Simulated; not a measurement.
Program: an electronic-structure code.

Input:

```yaml
crystal:
  periodic: [false, false, false]
  atoms:
    - { symbol: O, position_ang: [0.086087, 1.348864, -1.084795] }
    - { symbol: C, position_ang: [-0.543516, 0.47163, -0.268224] }
    - { symbol: Si, position_ang: [0.623775, -0.835296, 0.517716] }
    - { symbol: S, position_ang: [-2.167642, 0.500652, 0.039841] }
    - { symbol: H, position_ang: [-0.609846, 1.967885, -1.429187] }
    - { symbol: H, position_ang: [0.518855, -0.699117, 2.003225] }
    - { symbol: H, position_ang: [2.04114, -0.626719, 0.077107] }
    - { symbol: H, position_ang: [0.143347, -2.185, 0.088617] }
basis:
  gaussian: { orbitals: "6-31G*" }
hamiltonian:
  xc: revpbe
  dispersion: d4
neb:
  order_check: false
  images: 9
  f_tol: 0.05
  max_iterations: 8
  max_displacement: 0.5
  optimiser: lbfgs
  final_atoms:
    - { symbol: O, position: [0.19920704, 0.60066153, -1.74373988] }
    - { symbol: C, position: [-0.15980845, 0.4242223, -0.59001888] }
    - { symbol: Si, position: [0.67005745, -0.90737849, 0.55517086] }
    - { symbol: S, position: [-1.51116781, 1.39235462, 0.19333398] }
    - { symbol: H, position: [-1.76495017, 2.14303414, -0.91374612] }
    - { symbol: H, position: [0.04515336, -0.90308623, 1.91673138] }
    - { symbol: H, position: [2.12599371, -0.57168218, 0.63678039] }
    - { symbol: H, position: [0.48771487, -2.23522668, -0.11021174] }
  initial_path: idpp
```

Run as:

```bash
$ dft run input.yaml --threads 1 --pin off --max-ram 2048MiB --backend cpu --events-out ev --progress --plain --runs-dir out
```

Problem. What happens when this is run?

Solution. The program refused the input.

```
Error: 8 input errors — fix all and re-run
  1. invalid value for `neb.final_atoms`: atom 0 takes position alone, and under basis.gaussian position_ang alone
  2. invalid value for `neb.final_atoms`: atom 1 takes position alone, and under basis.gaussian position_ang alone
  3. invalid value for `neb.final_atoms`: atom 2 takes position alone, and under basis.gaussian position_ang alone
  4. invalid value for `neb.final_atoms`: atom 3 takes position alone, and under basis.gaussian position_ang alone
  5. invalid value for `neb.final_atoms`: atom 4 takes position alone, and under basis.gaussian position_ang alone
  6. invalid value for `neb.final_atoms`: atom 5 takes position alone, and under basis.gaussian position_ang alone
  7. invalid value for `neb.final_atoms`: atom 6 takes position alone, and under basis.gaussian position_ang alone
  8. invalid value for `neb.final_atoms`: atom 7 takes position alone, and under basis.gaussian position_ang alone
```

The revPBE-D4/6-31G* path search behind this (8 atoms in its input) lasted 0.02 s of wall time on one thread of Intel Xeon Platinum 8488C (Sapphire Rapids). The host was shared, so the time is rough. The program was a development build.
